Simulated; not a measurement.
The numbers below are computed, except where a source is named.
Th3+, 87 electrons, occupied as [Rn] 5f1 (the NIST ground configuration). Code: a radial shooting solver on a logarithmic mesh with Libxc functionals. Model: scalar-relativistic Kohn-Sham, SCAN, spin-polarised, spherical densities, finite nucleus; open shells are filled with parallel spins first (spin-orbit coupling, left out, can overturn this in heavy ions); meta-GGA in the generalised Kohn-Sham scheme; Fermi nuclear charge, rms radius 5.7848 fm.

Normalised radial functions P(r) = r R(r), r in bohr:

```
   r/bohr * 5d down, o 5f up (the largest magnitude, 1.2, reaches the edge; | marks zero, & curves that meet)
  0.00116                             &
 0.001339                             &
 0.001559                             &
 0.001801                             &
 0.002096                             &
 0.002421                             &
 0.002796                             &
 0.003255                             &
 0.003759                             &
 0.004377                             &
 0.005054                             &
 0.005837                             &
 0.006795                             &
 0.007848                             &
 0.009136                             &
  0.01055                             &
  0.01219                             &
  0.01419                             o*
  0.01638                             o*
  0.01907                             o*
  0.02203                             o*
  0.02544                             o *
  0.02961                             o  *
   0.0342                             o   *
  0.03982                             o    *
  0.04598                             o     *
   0.0531                             |o     *
  0.06182                             |o       *
   0.0714                             |o        *
  0.08245                             | o       *
  0.09599                             |  o      *
   0.1109                             |   o    *
   0.1291                             |    o*
    0.149                             |  *  o
   0.1721                           * |      o
   0.2004                     *       |       o
   0.2314                 *           |        o
   0.2694              *              |        o
   0.3111               *             |       o
   0.3593                  *          |     o
   0.4183                          *  | o
   0.4831                            o|    *
   0.5624                       o     |              *
   0.6495                   o         |                     *
   0.7501               o             |                         *
   0.8733            o                |                          *
    1.009           o                 |                        *
    1.174          o                  |                   *
    1.356           o                 |              *
    1.566            o                |         *
    1.823              o              |     *
    2.105                 o           |  *
    2.451                   o         |*
    2.831                      o      |*
    3.269                        o    *
    3.806                          o  *
    4.395                           o *
    5.117                            o*
    5.909                             &
```

5d down: eigenvalue -109.83 eV, 2 radial nodes at r = 0.161, 0.443 bohr, <r> = 0.932 bohr, 90 % of the charge inside 1.36 bohr. 5f up: eigenvalue -22.502 eV, 1 radial node at r = 0.461 bohr, <r> = 1.57 bohr, 90 % of the charge inside 2.52 bohr.

The calculation behind this took 0.32 s on one thread (processor not recorded).
